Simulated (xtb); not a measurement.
CH3Se2, charge -1, singlet, geometry from GFN2-xTB (a state made from the parent by changing its charge); xtb 6.7.1 with GFN1-xTB with GBSA(chcl3).

Input for xtb:
```
$ xtb mol.xyz --gfn 1 --chrg -1 --gbsa chcl3 --json

# file mol.xyz
6

C     -2.10139081    -0.41470336     0.07274637
Se    -0.57385722     0.81486359    -0.08153348
Se     1.15377008    -0.68584014     0.05986510
H     -2.03402673    -0.93766532     1.02503713
H     -3.01751918     0.17020105     0.02080586
H     -2.05714656    -1.13111290    -0.74559625
```

### Question
Predict the main parts of the log of this xtb run.

### Answer

```
   ID    Z sym.   atoms
    1    6 C      1
    2   34 Se     2, 3
    3    1 H      4-6

           -------------------------------------------------
          |                Calculation Setup                |
           -------------------------------------------------

           -------------------------------------------------
          |                 G F N 1 - x T B                 |
           -------------------------------------------------

      * Solvation model:               GBSA
        Solvent                        chcl3
        Parameter file                 internal GFN1-xTB/GBSA
        Dielectric constant                7.0000E+00
        Reference state                gsolv [1 M gas/solution]
        Free energy shift                  3.5459E-03 Eh       2.2251E+00 kcal/mol
        Temperature                        2.9815E+02 K
        Density                            1.4900E+00 kg/L
        Solvent mass                       1.1938E+02 g/mol
        Interaction kernel             Still
        Born radius scaling (c1)           1.4929E+00
        Born radii integrator          GBOBC
        Born offset                        6.4057E-02 a0       1.2105E-01 AA
        H-bond correction              false
        Ion screening                  false
        Surface tension                    1.0000E-05 Eh       1.5569E+01 dyn/cm
        Grid points                               230 per atom

          ...................................................
          :                      SETUP                      :
          :.................................................:
          :  # basis functions                  30          :
          :  # atomic orbitals                  28          :
          :  # shells                           14          :
          :  # electrons                        20          :
          :  # halogen bonds                     0          :
          :  max. iterations                   250          :
          :  Hamiltonian                  GFN1-xTB          :
          :  restarted?                      false          :
          :  GBSA solvation                   true          :
          :  PC potential                    false          :
          :  electronic temp.          300.0000000     K    :
          :  accuracy                    1.0000000          :
          :  -> integral cutoff          0.2500000E+02      :
          :  -> integral neglect         0.1000000E-07      :
          :  -> SCF convergence          0.1000000E-05 Eh   :
          :  -> wf. convergence          0.2000000E-04 e    :
          :  Broyden damping             0.4000000          :
          :  net charge                         -1          :
          :  unpaired electrons                  0          :
          ...................................................

 iter      E             dE          RMSdq      gap      omega  full diag
   1    -10.7077475 -0.107077E+02  0.652E+00    2.94       0.0  T
   2    -10.7218471 -0.140996E-01  0.366E+00    2.73       1.0  T
   3    -10.7217518  0.953387E-04  0.134E+00    2.88       1.0  T
   4    -10.7229673 -0.121555E-02  0.153E-01    2.84       1.0  T
   5    -10.7229895 -0.222166E-04  0.244E-02    2.85       1.7  T
   6    -10.7229909 -0.135776E-05  0.930E-03    2.84       4.4  T
   7    -10.7229911 -0.179553E-06  0.413E-04    2.84      98.8  T
   8    -10.7229911 -0.578932E-10  0.135E-04    2.84     302.7  T
   9    -10.7229911 -0.422649E-10  0.132E-05    2.84    3089.4  T

   *** convergence criteria satisfied after 9 iterations ***

         :::::::::::::::::::::::::::::::::::::::::::::::::::::
         ::                     SUMMARY                     ::
         :::::::::::::::::::::::::::::::::::::::::::::::::::::
         :: total energy             -10.667967297967 Eh    ::
         :: total w/o Gsasa/hb       -10.663496724544 Eh    ::
         :: gradient norm              0.013429236181 Eh/a0 ::
[...]
         :: add. restraining           0.000000000000 Eh    ::
         :: total charge              -1.000000000000 e     ::
         :::::::::::::::::::::::::::::::::::::::::::::::::::::

           -------------------------------------------------
          |                Property Printout                |
           -------------------------------------------------

    * Orbital Energies and Occupations

         #    Occupation            Energy/Eh            Energy/eV
      -------------------------------------------------------------
         1        2.0000           -0.7422099             -20.1966
         2        2.0000           -0.6403745             -17.4255
         3        2.0000           -0.5569045             -15.1541
         4        2.0000           -0.4581091             -12.4658
         5        2.0000           -0.4555695             -12.3967
         6        2.0000           -0.3804673             -10.3530
         7        2.0000           -0.3141557              -8.5486
         8        2.0000           -0.2871790              -7.8145
         9        2.0000           -0.2273563              -6.1867
        10        2.0000           -0.2037595              -5.5446 (HOMO)
        11                         -0.0994215              -2.7054 (LUMO)
        12                         -0.0853358              -2.3221
        13                         -0.0447960              -1.2190
        14                         -0.0070885              -0.1929
        15                         -0.0061064              -0.1662
        16                          0.0908417               2.4719
        17                          0.0968065               2.6342
        18                          0.1005080               2.7350
        19                          0.1368389               3.7236
        20                          0.1412129               3.8426
        21                          0.1442756               3.9259
       ...                                ...                  ...
        28                          0.6066978              16.5091
      -------------------------------------------------------------
                  HL-Gap            0.1043380 Eh            2.8392 eV
             Fermi-level           -0.1515905 Eh           -4.1250 eV

  Mulliken/CM5 charges         n(s)   n(p)   n(d)
     1C    -0.16056 -0.30892   1.037  3.123  0.000
     2Se   -0.15015 -0.15645   1.971  4.133  0.046
     3Se   -0.59737 -0.59820   1.974  4.634 -0.011
     4H    -0.03094  0.02100   1.031  0.000  0.000
     5H    -0.03004  0.02157   1.030  0.000  0.000
     6H    -0.03094  0.02100   1.031  0.000  0.000

Wiberg/Mayer (AO) data.
largest (>0.10) Wiberg bond orders for each atom

 ---------------------------------------------------------------------------
     #   Z sym  total        # sym  WBO       # sym  WBO       # sym  WBO
 ---------------------------------------------------------------------------
     1   6 C    3.966 --     4 H    1.003     6 H    1.003     5 H    1.003
                             2 Se   0.892
     2  34 Se   2.103 --     3 Se   1.197     1 C    0.892
     3  34 Se   1.310 --     2 Se   1.197
     4   1 H    1.038 --     1 C    1.003
     5   1 H    1.020 --     1 C    1.003
     6   1 H    1.038 --     1 C    1.003
 ---------------------------------------------------------------------------

Topologies differ in total number of bonds
Writing topology from bond orders to xtbtopo.mol

 dipole moment from electron density (au)
     X       Y       Z
  -0.6092   0.6847  -0.0668  total (Debye):    2.336

           -------------------------------------------------
          | TOTAL ENERGY              -10.667967297967 Eh   |
          | GRADIENT NORM               0.013429236181 Eh/α |
          | HOMO-LUMO GAP               2.839181050970 eV   |
           -------------------------------------------------

normal termination of xtb
```
